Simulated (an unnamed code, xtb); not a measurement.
One start relaxed at several levels (xtb for GFN2-xTB, else the unnamed code in def2-TZVP with def2 ECPs; correlated levels with the program's default frozen cores; the unnamed code runs restricted): SnH4 (intended: SMILES [SnH4]), every atom displaced at random, sigma 0.30 A.

```xyz
5

Sn     0.1149     0.0974    -0.1148
H     -1.1286    -0.7883     0.8344
H      0.0793    -0.5415    -1.4906
H      1.7263    -0.2444     1.2902
H     -0.7921     1.4768    -0.5191
```
Charge 0, spin multiplicity 1.

Bonds are judged by distance (1.2 times the sum of covalent radii, 1.32 for bridging hydrogen, 1.5 where pieces are held stiffly; atoms across a flat four-ring of two O, N, S or halogen bridges, and doubly bridged s-block atoms, are not joined).

```
level     first stationary point  lowering from it (kcal/mol)  final structure  point group  Sn–H bonds (Å)  lowest mode (cm⁻¹)  rough cost (core-s, shared machine)
--------  ----------------------  ---------------------------  ---------------  -----------  --------------  ------------------  -----------------------------------
GFN2-xTB                 minimum                          0.0       same bonds           Td           1.639                 675                                    -
HF                       minimum                          0.0       same bonds           Td  1.705 to 1.706                 758                                   20
r2SCAN0                  minimum                          0.0       same bonds           Td           1.695                 700                                   30
MP2                      minimum                          0.0       same bonds           Td           1.685                 709                                   30
CCSD(T)                  minimum                          0.0       same bonds           Td               …                   …                                  300
```

Problem. Estimate the withheld CCSD(T) entries.

Solution. 
- CCSD(T), Sn–H bonds (Å): 1.697
- CCSD(T), lowest mode (cm⁻¹): 692

CCSD(T): Frozen orbitals beyond the core potentials: 4.
